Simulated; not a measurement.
Z-matrix (Å, degrees):
```
C
O 1 1.409
H 1 1.097 2 113.7
H 1 1.096 2 109.3 3 120.5
H 1 1.096 2 110.0 3 -121.0
In 2 1.964 1 122.9 3 7.0
Cl 6 2.318 2 115.3 1 -1.8
S 6 2.351 2 121.4 1 178.7
H 8 1.346 6 91.8 2 -0.5
```

Charge 0, multiplicity 1. In: def2 effective core potential.

Task: List the PBE/def2-TZVPP orbital energies in eV (the Gaussian-basis code of the program). (Estimate.)

Result: Computed: Occupied: -2738.74, -2396.40, -510.26, -269.99, -249.29, -209.32, -189.98, -189.83, -189.81, -155.46, -155.40, -155.24, -122.79, -80.52, -80.33, -80.25, -24.75, -20.61, -20.01, -19.64, -19.62, -19.58, -18.85, -17.97, -16.21, -11.76, -10.70, -10.70, -10.48, -9.48, -8.29, -7.84, -7.59, -6.91, -6.88, -6.37. Lowest empty: -2.96, -1.80, -0.70, -0.08, 0.38, 1.37, 1.48, 1.78.
